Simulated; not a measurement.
Gas-phase electronic energies from the program, PBE0-D4/def2-TZVP geometries. CCSD(T)/CBS adds triple-zeta CCSD(T) − MP2 to the extrapolated MP2 energy (def2 sets, frozen cores). DFT in def2-TZVPP. B3LYP here is the variant with VWN-RPA as its local correlation; programs differ in this. One conformer a species, not always the lowest.

Reaction (redistribution): `B[SiH](C)N=C` + `N[SiH]([SiH3])S` → `B[SiH](C)S` + `C=N[SiH](N)[SiH3]`

| level | ΔE (kcal/mol) | difference from CCSD(T)/CBS |
| --- | --- | --- |
| B3LYP-D4 | -0.6 | 0.3 |
| ωB97X-V | -1.0 | -0.1 |
| ωB97M-V | -0.9 | 0.0 |
| B2PLYP | -0.9 | 0.0 |
| PBE | -0.6 | 0.3 |
| r2SCAN | -0.6 | 0.3 |
| PBE0 | -0.8 | 0.1 |
| B3LYP | -0.7 | 0.2 |
| HF/def2-TZVPP | -1.0 | -0.1 |
| SCS-MP2/def2-TZVPP | -1.0 | -0.1 |
| HF/def2-QZVPP | -1.0 | -0.1 |
| MP2/def2-QZVPP | -1.0 | -0.1 |
| SCS-MP2/def2-QZVPP | -0.9 | 0.0 |
| HF/CBS(def2) | -1.0 | -0.1 |
| MP2/CBS(def2) | -0.9 | 0.0 |
| CCSD/CBS(def2) | -0.8 | 0.1 |
| CCSD(T)/CBS | -0.9 | 0 |

Largest T1 diagnostic among the species: 0.013.

CCSD(T)/CBS has its own doubt, a few kJ/mol and more with outer-core shells, so smaller differences from it don't rank the levels.

Wall times of runs on species here (11 to 13 atoms): PBE0-D4/def2-TZVPP single point (4 runs), 2.6 to 8.5 s each; PBE0-D4/def2-TZVP vibrational analysis (2 runs), 2 to 5.8 min each. They ran on 2 to 4 threads of various Arm Neoverse and Intel Xeon processors. The hosts were shared, so the times are rough. The program was a development build.
